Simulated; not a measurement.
Results of a calculation; reference values are marked as such.
Correlation energies from several functionals, in hartree. Species: Cs+ [Xe]; Ar14+ [He] 2s2. Code: a radial shooting solver on a logarithmic mesh with Libxc functionals. Model: non-relativistic Kohn-Sham, exchange-only PBE, spin-polarised, spherical densities, point nucleus. Every spin shell is full or empty, so the densities are truly spherical. Functionals are evaluated on that one density, not self-consistently.

| functional | Cs+ | Ar14+ |
|---|---|---|
| PW92 | -5.2385 | -0.40183 |
| Wigner | -2.8917 | -0.21735 |
| Chachiyo | -5.1713 | -0.39679 |
| PBE | -2.9464 | -0.10875 |
| PBEsol | -3.3287 | -0.13648 |
| LYP | -2.7706 | -0.13744 |
| AM05 | -4.8870 | -0.35272 |
| TPSS | -2.9483 | -0.11091 |
| revTPSS | -2.9829 | -0.11455 |
| r2SCAN | -2.9549 | -0.11534 |
| Tao-Mo | -2.8487 | -0.087190 |

Timing: of two timed runs behind this, the shorter took 0.06 s of wall time and the longer 0.2 s, on one thread (processor not recorded).
